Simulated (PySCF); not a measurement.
**A barrier at the coupled-cluster level**

Start structure (C$_{3}$H$_{8}$Si, closed shell), relaxed at PBE0-D4/def2-TZVP:

```tsv
atom	x (Å)	y (Å)	z (Å)
Si1	-1.1647	0.1620	1.1153
C2	-0.5266	-1.4329	0.3802
H3	-1.6999	1.0599	0.0543
H4	-2.2628	-0.1023	2.0853
H5	-0.0830	0.8924	1.8312
C6	1.3706	1.6028	-1.3261
C7	2.0935	0.7380	-1.7301
H8	-0.1240	-2.0849	1.1583
H9	-1.3256	-1.9706	-0.1348
H10	0.2668	-1.2216	-0.3390
H11	0.7270	2.3716	-0.9666
H12	2.7390	-0.0286	-2.0904
```

The step: CH₆Si ([CH3][SiH3]) + C₂H₂ (C#C) → C₃H₈Si (C=CC[SiH3]); bonds formed: C2–C7, C6–H10; bonds broken: C2–H10. PySCF 2.14 with density fitting (its default auxiliary sets; JK sets also for MP2 and CCSD(T)); basis: def2-TZVPP and def2-QZVPP; cores frozen in the correlated methods. Extrapolation: Hartree–Fock as exp(−7.88 √X), correlation as X^−2.97. Energies below are by CCSD(T) at an estimated basis limit (MP2 extrapolated from triple and quadruple zeta, plus CCSD(T) − MP2 in triple zeta).

**Question.** What are the electronic barrier and the energy of the step, from the start structure to the end structure? (To be estimated.)

**Answer.** By the calculation: Barrier 3.400 eV; step energy -1.431 eV (downhill); reverse barrier, their difference, 4.830 eV. Barrier and step energy count from the start structure, the reverse barrier from the end structure.

The saddle point: One imaginary mode of 542i cm⁻¹.
```csv
pair,start (Å),saddle (Å),end (Å)
C2–C7,4.00,1.87,1.50
C6–H10,3.19,2.08,1.09
C2–H10,1.09,1.34,2.81
```

Zero-point energy (harmonic, PBE0-D4): ZPE is 2.407 eV at the start and 2.402 eV at the saddle, so the barrier goes from 3.400 to 3.395 eV.

T1 diagnostic: at most 0.017.

Labels in which every atom is bracketed show which atoms are joined, not bond orders.

For scale, one of the runs: CCSD(T)/def2-TZVPP, 247 basis functions, launched by `OMP_NUM_THREADS=4 python run.py`. Hardware: 4 CPU threads of an Arm Neoverse V2, shared host. Wall time 17 min; peak host memory 4.7 GiB.
